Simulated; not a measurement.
Input:

Input:
```yaml
crystal:
  periodic: [false, false, false]
  atoms:
    - {symbol: O, position_ang: [0.70867921, 1.19788688, -0.85888231]}
    - {symbol: Si, position_ang: [-0.00000000, -0.00000000, -0.00000000]}
    - {symbol: O, position_ang: [-1.03597834, 0.72490860, 1.03734971]}
    - {symbol: O, position_ang: [-0.67921799, -1.01192317, -1.09064772]}
    - {symbol: O, position_ang: [1.00651712, -0.91087231, 0.91218032]}
    - {symbol: H, position_ang: [0.91158856, 2.01234190, -0.39203975]}
    - {symbol: H, position_ang: [-1.32766227, 0.21337867, 1.79610446]}
    - {symbol: H, position_ang: [-1.07502722, -0.61543578, -1.87076563]}
    - {symbol: H, position_ang: [1.49110092, -1.61028478, 0.46670092]}
basis:
  gaussian:
    orbitals: def2-TZVPD
hamiltonian:
  xc: {name: BLYP}
output: {forces: true}
```

Q: Which total energy does the run end on?

A: -593.11862 Eh (BLYP/def2-TZVPD). The basis has 239 functions.
